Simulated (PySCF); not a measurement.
The aim was a calculation of H₂BClS₂, singlet, geometry from GFN2-xTB with PBE0/6-31G, IEF-PCM(water) in PySCF.

The PySCF input:
```python
from pyscf import gto, scf, dft, solvent

mol = gto.M(
    atom='''
B    -0.031512   -0.015353    0.001122
Cl   -1.579891   -0.769739    0.056263
S     0.097863    1.590098   -0.819757
H     1.400304    1.805869   -0.644508
S     1.358197   -0.880691    0.767905
H     2.318436    0.005939    0.512077
''',
    basis='6-31g',
    charge=0,
    spin=0,
    verbose=4,
)

mf = dft.RKS(mol)
mf.xc = 'pbe0'
mf = mf.PCM()
mf.with_solvent.method = 'IEF-PCM'
mf.with_solvent.eps = 'water'
mf.kernel()
```

Output, abridged:

```
DIIS = <class 'pyscf.scf.diis.CDIIS'>
diis_start_cycle = 1
diis_space = 8
diis_damp = 0
SCF conv_tol = 1e-09
SCF conv_tol_grad = None
SCF max_cycles = 50
direct_scf = True
direct_scf_tol = 1e-13
XC library pyscf.dft.libxc version 7.1.2
    S. Lehtola, C. Steigemann, M. J. T. Oliveira, and M. A. L. Marques,  SoftwareX 7, 1–5 (2018)
XC functionals = pbe0
    C. Adamo and V. Barone,  J. Chem. Phys. 110, 6158 (1999)
    M. Ernzerhof and G. E. Scuseria,  J. Chem. Phys. 110, 5029 (1999)
radial grids:
    Treutler-Ahlrichs [JCP 102, 346 (1995); DOI:10.1063/1.469408] (M4) radial grids

becke partition: Becke, JCP 88, 2547 (1988); DOI:10.1063/1.454033
pruning grids: <function nwchem_prune>
grids dens level: 3
symmetrized grids: False
atomic radii adjust function: <function treutler_atomic_radii_adjust>
small_rho_cutoff = 0
******** <class 'pyscf.solvent.pcm.PCM'> (In testing) ********

WARN: PCM is an experimental feature. It is still in testing.
Features and APIs may be changed in the future.

lebedev_order = 29 (302 grids per sphere)
eps = water
frozen = False
Set gradient conv threshold to 3.16228e-05
Initial guess from minao.
tot grids = 90304
Traceback (most recent call last):
  File "input.py", line 23, in <module>
  File "<string>", line 2, in kernel
  File "site-packages/pyscf/scf/hf.py", line 2099, in scf
  File "site-packages/pyscf/scf/hf.py", line 132, in kernel
  File "site-packages/pyscf/solvent/_attach_solvent.py", line 88, in get_veff
  File "site-packages/pyscf/solvent/ddcosmo.py", line 764, in kernel
  File "site-packages/pyscf/solvent/pcm.py", line 470, in _get_vind
  File "site-packages/pyscf/solvent/pcm.py", line 433, in build
TypeError: unsupported operand type(s) for -: 'str' and 'float'
```

### Question
Diagnose this run.

### Answer
Eps was given the solvent's name. The program stops before any SCF cycle: `TypeError: unsupported operand type(s) for -: 'str' and 'float'`. Mend: 78.3553.
```diff
 mf.with_solvent.method = 'IEF-PCM'
-mf.with_solvent.eps = 'water'
+mf.with_solvent.eps = 78.3553
 mf.kernel()
```
The mended run converges to -1282.13381 Eh.
